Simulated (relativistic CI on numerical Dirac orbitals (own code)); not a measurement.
## Line list: Electric-dipole lines, Cf⁷⁺

Calculated at this level of theory: Dirac-Coulomb-Breit CI, KLI orbitals optimised for each configuration, QED by a radiative potential, unscaled Slater integrals (own radial code, finite nucleus).

Configurations in the expansion (outside the closed core [Xe] 4f14 5d10 6p6): 5f⁵6s², 5f⁴6s²6d, 5f⁴6s²7s, 5f⁴6s²5g, 5f⁶6s, 5f⁴6s²7d, 5f³6s²7s7p, 5f⁴6s²8s, 5f³6s²7s², 5f²6s²6d7s², 5f²6s²5g7s², 5f²6s²7s²7d, 5f²6s²7s²8s. Double excitations out of closed p, d and f shells are left out; levels of such configurations are missing from the list, as are those of other unlisted configurations, and high levels can miss mixing partners.

| λ vac (Å) | Lower | Upper | A (s⁻¹) | log gf | S velocity/length |
| --- | --- | --- | --- | --- | --- |
| 376.05 | 5f⁵6s² ⁶H°9/2 [3] | 5f⁴6s²6d ⁶G7/2 [319] | 4.03e+09 | -0.17 | 0.71 |
| 376.41 | 5f⁵6s² ⁶H°15/2 [10] | 5f⁴6s²6d ⁶G13/2 [392] | 3.80e+09 | 0.05 | 0.70 |
| 377.63 | 5f⁵6s² ⁶H°7/2 [2] | 5f⁴6s²6d ⁶G5/2 [282] | 3.19e+09 | -0.39 | 0.72 |
| 379.94 | 5f⁵6s² ⁶H°13/2 [9] | 5f⁴6s²6d ⁶G11/2 [365] | 4.34e+09 | 0.05 | 0.73 |
| 382.92 | 5f⁵6s² ⁶H°11/2 [7] | 5f⁴6s²6d ⁴G9/2 [318] | 2.51e+09 | -0.26 | 0.72 |
| 383.26 | 5f⁵6s² ⁶H°7/2 [2] | 5f⁴6s²6d ⁶G5/2 [259] | 5.52e+09 | -0.14 | 0.74 |
| 389.92 | 5f⁵6s² ⁶H°5/2 [1] | 5f⁴6s²6d ⁶G3/2 [223] | 8.49e+09 | -0.11 | 0.77 |
| 390.06 | 5f⁵6s² ⁶F°9/2 [11] | 5f⁴6s²6d ⁶D7/2 [343] | 4.23e+09 | -0.11 | 0.72 |
| 390.06 | 5f⁵6s² ⁶H°15/2 [10] | 5f⁴6s²6d ⁶G13/2 [320] | 1.99e+09 | -0.20 | 0.72 |
| 390.54 | 5f⁵6s² ⁶H°15/2 [10] | 5f⁴6s²6d ⁴H13/2 [317] | 4.16e+09 | 0.12 | 0.76 |
| 390.81 | 5f⁵6s² ⁶F°11/2 [14] | 5f⁴6s²6d ⁴H9/2 [372] | 4.01e+09 | -0.04 | 0.72 |
| 391.07 | 5f⁵6s² ⁴M°15/2 [13] | 5f⁴6s²6d ⁴L13/2 [367] | 3.13e+09 | 0.00 | 0.74 |
| 391.70 | 5f⁵6s² ⁶H°9/2 [3] | 5f⁴6s²6d ⁶G7/2 [260] | 2.60e+09 | -0.32 | 0.74 |
| 391.90 | 5f⁵6s² ⁶F°9/2 [11] | 5f⁴6s²6d ⁴G7/2 [331] | 3.78e+09 | -0.16 | 0.72 |
| 394.13 | 5f⁵6s² ⁶F°11/2 [14] | 5f⁴6s²6d ⁴H9/2 [357] | 4.61e+09 | 0.03 | 0.73 |
| 395.45 | 5f⁵6s² ⁶H°9/2 [3] | 5f⁴6s²6d ⁶G9/2 [256] | 2.96e+09 | -0.16 | 0.73 |
| 397.16 | 5f⁵6s² ⁶F°7/2 [8] | 5f⁴6s²6d ⁶G5/2 [275] | 5.24e+09 | -0.13 | 0.75 |
| 397.88 | 5f⁵6s² ⁶F°9/2 [11] | 5f⁴6s²6d ⁶D7/2 [306] | 3.69e+09 | -0.15 | 0.74 |
| 398.48 | 5f⁵6s² ⁴M°17/2 [21] | 5f⁴6s²6d ⁴K15/2 [382] | 3.28e+09 | 0.10 | 0.76 |
| 399.16 | 5f⁵6s² ⁶H°7/2 [2] | 5f⁴6s²6d ⁶H7/2 [224] | 5.88e+09 | 0.05 | 0.74 |
| 399.24 | 5f⁵6s² ⁴M°17/2 [21] | 5f⁴6s²6d ⁴M17/2 [378] | 5.06e+09 | 0.34 | 0.78 |
| 399.36 | 5f⁵6s² ⁶F°11/2 [14] | 5f⁴6s²6d ⁶F11/2 [332] | 2.70e+09 | -0.11 | 0.79 |
| 400.42 | 5f⁵6s² ⁶H°9/2 [3] | 5f⁴6s²6d ⁶H9/2 [244] | 4.14e+09 | 0.00 | 0.75 |
| 401.17 | 5f⁵6s² ⁶F°5/2 [4] | 5f⁴6s²6d ⁶H5/2 [243] | 5.90e+09 | -0.07 | 0.76 |
| 401.49 | 5f⁵6s² ⁶H°5/2 [1] | 5f⁴6s²6d ⁶H5/2 [209] | 8.50e+09 | 0.09 | 0.75 |
| 401.83 | 5f⁵6s² ⁶F°7/2 [8] | 5f⁴6s²6d ⁶G7/2 [260] | 4.31e+09 | -0.08 | 0.76 |
| 402.40 | 5f⁵6s² ⁴M°15/2 [13] | 5f⁴6s²6d ⁴L13/2 [313] | 2.69e+09 | -0.04 | 0.77 |
| 402.70 | 5f⁵6s² ⁴M°15/2 [13] | 5f⁴6s²6d ⁶H15/2 [312] | 5.03e+09 | 0.29 | 0.78 |
| 402.80 | 5f⁵6s² ⁶H°11/2 [7] | 5f⁴6s²6d ⁴K11/2 [257] | 2.42e+09 | -0.15 | 0.76 |
| 403.47 | 5f⁵6s² ⁴L°15/2 [25] | 5f⁴6s²6d ⁴L15/2 [398] | 3.05e+09 | 0.08 | 0.77 |
| 404.30 | 5f⁵6s² ⁶H°13/2 [9] | 5f⁴6s²6d ⁶H13/2 [265] | 7.05e+09 | 0.38 | 0.77 |
| 405.53 | 5f⁵6s² ⁶H°7/2 [2] | 5f⁴6s²6d ⁶I7/2 [218] | 1.82e+09 | -0.45 | 0.77 |
| 405.63 | 5f⁵6s² ⁶H°15/2 [10] | 5f⁴6s²6d ⁴L15/2 [267] | 4.46e+09 | 0.25 | 0.78 |
| 406.05 | 5f⁵6s² ⁴L°15/2 [25] | 5f⁴6s²6d ⁴K15/2 [382] | 3.06e+09 | 0.08 | 0.77 |
| 406.40 | 5f⁵6s² ⁶H°15/2 [10] | 5f⁴6s²6d ⁴M15/2 [263] | 3.76e+09 | 0.17 | 0.78 |
| 407.72 | 5f⁵6s² ⁴L°13/2 [17] | 5f⁴6s²6d ⁴L13/2 [313] | 3.27e+09 | 0.06 | 0.77 |
| 407.91 | 5f⁵6s² ⁶H°11/2 [7] | 5f⁴6s²6d ⁴K11/2 [245] | 2.93e+09 | -0.06 | 0.77 |
| 408.01 | 5f⁵6s² ⁶H°9/2 [3] | 5f⁴6s²6d ⁴I9/2 [226] | 1.90e+09 | -0.32 | 0.78 |
| 408.19 | 5f⁵6s² ⁶H°11/2 [7] | 5f⁴6s²6d ⁶H9/2 [244] | 2.54e+09 | -0.20 | 0.77 |
| 408.69 | 5f⁵6s² ⁴K°11/2 [18] | 5f⁴6s²6d ⁴K11/2 [310] | 4.51e+09 | 0.13 | 0.77 |
| 411.96 | 5f⁵6s² ⁴M°15/2 [13] | 5f⁴6s²6d ⁴N17/2 [281] | 1.78e+09 | -0.09 | 0.78 |
| 415.59 | 5f⁵6s² ⁶H°9/2 [3] | 5f⁴6s²6d ⁶I11/2 [217] | 2.26e+09 | -0.15 | 0.82 |
| 418.97 | 5f⁵6s² ⁶H°5/2 [1] | 5f⁴6s²6d ⁴G5/2 [203] | 2.36e+09 | -0.43 | 0.82 |
| 420.15 | 5f⁵6s² ⁶H°7/2 [2] | 5f⁴6s²6d ⁶I9/2 [205] | 2.82e+09 | -0.13 | 0.83 |
| 422.44 | 5f⁵6s² ⁶H°5/2 [1] | 5f⁴6s²6d ⁶I7/2 [201] | 3.77e+09 | -0.09 | 0.84 |

Terms are leading LS components. Brackets give the number of a level in order of energy, since labels repeat. The list gives strong lines, with weight on those to low levels, among the lowest 400 of 5597 levels, so that lines to higher ones, which can be the strongest, are missing. Levels whose partners in the same complex of configurations lie outside the list can be far off, and so can their lines. Rates are taken at the computed energies, electric ones in the length gauge. A velocity-to-length ratio far from 1 marks an uncertain rate.

At this charge configurations can still be misplaced by up to about 7 % of their energy. Terms inside the open d or f shell come out 10 to 20 % too wide with unscaled integrals. Levels and lines within the n = 5 or 6 shells can be off by up to 10 % or somewhat more, and those that change n by about 2 %, since core polarisation is missing.

LS names give the leading component of a level, which can be under half, so a name can repeat, a term be missing and a line seem to break the LS rules.

Timing: the calculation behind this needed 10 s on one thread of Intel Xeon Platinum 8375C (Ice Lake). The host was shared with other jobs, which can slow a run.
